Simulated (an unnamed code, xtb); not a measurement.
One start, two levels: Hf2O4, start arrangement: octahedron, atoms in the order O-Hf-O-Hf-O-O.

```xyz
6

O      0.4577     0.9701     1.0211
Hf    -0.0778     1.0851    -0.9960
O     -1.4005     0.2541     0.3863
Hf     0.0778    -1.0851     0.9960
O      1.4005    -0.2541    -0.3863
O     -0.4577    -0.9701    -1.0211
```
Charge 0, spin multiplicity 1.

With GFN2-xTB in xtb the first stationary point (saddle of order 3, 244i, 242i, 242i cm⁻¹; D4h, probably held by the symmetry of the start) lies 66.4 kcal/mol below the start; after following imaginary modes down in steps (the last a 0.3 Å push along the sum of two such modes, leaving no symmetry) by a further 70.6 kcal/mol, the atoms rearrange to a network that is three-dimensional, 7 Hf–O bonds (1 Hf with 3 O neighbours, 1 Hf with 4 O neighbours, 1 O with 1 neighbour, 3 O with 2 neighbours) and a short Hf–Hf contact across the three bridges; point group C3v.

**Question.** What does PBE0-D3(BJ)/def2-TZVP with def2 ECPs, restricted in the unnamed code give from the same start?

**Answer.** A different final structure in this run: the first stationary point (saddle of order 3, 440i, 238i, 238i cm⁻¹; D4h, probably held by the symmetry of the start) lies 82.9 kcal/mol below the start; after following imaginary modes down in steps by a further 120.8 kcal/mol, the atoms rearrange to a network that is three-dimensional, 6 bonds (2 Hf with 3 neighbours, 2 O with 1 neighbour, 2 O with 2 neighbours); point group C2v.
Bonds (Å): O1–Hf2 1.768, Hf2–O3 1.978, Hf2–O6 1.978, O3–Hf4 1.978, Hf4–O5 1.768, Hf4–O6 1.978; angles (°): O1–Hf2–O3 111.0, O1–Hf2–O6 111.0, O3–Hf2–O6 82.3, Hf2–O3–Hf4 97.4, O3–Hf4–O5 111.0, O3–Hf4–O6 82.3, O5–Hf4–O6 111.0, Hf2–O6–Hf4 97.4. The last push, along the sum of two imaginary modes, here left a C2 axis, which the C3v structure lacks, so the different end points may come from the direction of the push rather than from the level; both are local minima. Spin–orbit coupling is left out, which matters for heavy atoms. The multiplicity was held at 1; other spin states were not compared, and one may lie lower. Bonds are judged by distance (1.2 times the sum of covalent radii, 1.32 for bridging hydrogen, 1.5 where pieces are held stiffly; atoms across a flat four-ring of two O, N, S or halogen bridges, and doubly bridged s-block atoms, are not joined).
